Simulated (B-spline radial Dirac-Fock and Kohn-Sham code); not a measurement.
## Core and valence levels of No⁷⁸⁺

System: the No⁷⁸⁺ ion, configuration [Ar] 3d6; nuclear rms radius 5.8989 fm (A = 259).

Method: multi-electron Dirac-Fock with separately optimised hole states, Breit and Lamb-shift corrections added in first order. Computed with a radial atomic solver. Correlation and solid-state effects are left out. Energies are counted from the vacuum level.

All terms are in eV, carry their sign (relaxation lowers the binding energy) and add up to the binding energy; ⟨r⟩ is the mean radius of the orbital in the initial state.

```
  subshell  −ε (Koopmans)  relaxation    Gaunt  retardation  self-energy  vacuum polarisation  binding energy  ⟨r⟩ (bohr)
    K (1s)       156752.3      -56.69  -764.05        73.63      -528.37               155.48        155632.3       0.012
   L1 (2s)        35647.4      -17.19   -99.79         8.00       -94.50                27.34         35471.3       0.048
L2 (2p1/2)        34728.6      -22.28  -163.37        12.77       -14.43                 4.85         34546.1       0.038
L3 (2p3/2)        28173.0      -15.96   -96.08        23.95        -9.41                -0.64         28074.9       0.049
   M1 (3s)        13405.5       -2.56   -24.43         2.40       -23.96                 7.01         13364.0       0.121
M2 (3p1/2)        13011.4       -3.31   -38.51         2.91        -4.63                 1.45         12969.3       0.113
M3 (3p3/2)        11324.4       -2.18   -22.98         6.21        -3.17                -0.17         11302.1       0.131
 M4,5 (3d)        10613.4       -3.00   -14.26         2.32         0.36                -0.18         10598.6       0.117
```

For the deepest level, K (1s), the Breit terms make up -0.444 % of the binding energy, QED -0.240 % and orbital relaxation -0.036 %.

Spin-orbit splittings: 2p 6471.3 eV, 3p 1667.2 eV.

Going to the tabulated ground configuration of the next ion removes an electron from M4,5 (3d), computed at 10598.6 eV. NIST lists 10470 ± 120 eV as the ionisation energy of this species (theoretical), -128.64 eV from the computed value. Where a p, d or f shell is open in either ion the computed value averages over both j values and all terms, while the table refers to the lowest levels; that difference holds spin-orbit splitting (largest in heavy or highly charged ions), term energies where several electrons share open shells, and correlation, and it can reach 10 % or more.
